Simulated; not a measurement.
The same substitution along the group B, Al, Ga, In.

Program: an electronic-structure code. Geometries: PBE0-D4/def2-TZVP. ΔE: electronic, gas phase. CCSD(T)/CBS adds triple-zeta CCSD(T) − MP2 to the extrapolated MP2 energy (def2 sets, frozen cores). This one scheme is used for every species. DFT in def2-TZVPP. Elements past krypton have def2 core potentials. For Ga, In outer-core shells are correlated without core-valence functions, which leaves a few kJ/mol of doubt a bond. Scalar relativity is left out up to krypton. Each species was taken in one conformer, which may not be the lowest.

```json
{"reaction": "`COB(N)N` + `CO[Si](F)(F)S` → `CO[Si](F)(F)SC` + `NB(N)O`", "B2PLYP (kJ/mol)": "-38", "MP2/CBS(def2) (kJ/mol)": "-49", "ωB97M-V (kJ/mol)": "-39", "ωB97X-V (kJ/mol)": "-37"}
{"reaction": "`C[O][Al]([NH2])[NH2]` + `CO[Si](F)(F)S` → `CO[Si](F)(F)SC` + `[NH2][Al]([NH2])[OH]`", "B2PLYP (kJ/mol)": "-46", "MP2/CBS(def2) (kJ/mol)": "-60", "ωB97M-V (kJ/mol)": "-48", "ωB97X-V (kJ/mol)": "-46"}
{"reaction": "`C[O][Ga]([NH2])[NH2]` + `CO[Si](F)(F)S` → `CO[Si](F)(F)SC` + `[NH2][Ga]([NH2])[OH]`", "B2PLYP (kJ/mol)": "-46", "MP2/CBS(def2) (kJ/mol)": "-59", "ωB97M-V (kJ/mol)": "-49", "ωB97X-V (kJ/mol)": "-46"}
{"reaction": "`C[O][In]([NH2])[NH2]` + `CO[Si](F)(F)S` → `CO[Si](F)(F)SC` + `[NH2][In]([NH2])[OH]`", "B2PLYP (kJ/mol)": "-48", "MP2/CBS(def2) (kJ/mol)": "-60", "ωB97M-V (kJ/mol)": "-50", "ωB97X-V (kJ/mol)": "-48"}
```

Problem. Give the CCSD(T)/CBS values in the same order. (An estimate is asked.)

Solution. Computed: -43, -53, -52, -53 kJ/mol.

Largest T1 diagnostic: 0.015, for `[NH2][In]([NH2])[OH]`.

Wall-clock times of runs on species here (9 to 13 atoms): PBE0-D4/def2-TZVPP single point (10 runs), 1.9 to 12 s each on 2 to 4 threads, plus one NVIDIA H100 GPU for one of the runs; CCSD(T)/def2-TZVPP single point (10 runs), 14 s to 7.6 min each on 2 to 4 threads, plus one NVIDIA H100 GPU for 2 of the runs. They ran on various AMD EPYC, Arm Neoverse and Intel Xeon processors (where recorded). Some hosts and some GPUs were shared, so the times are rough. The program was a development build.
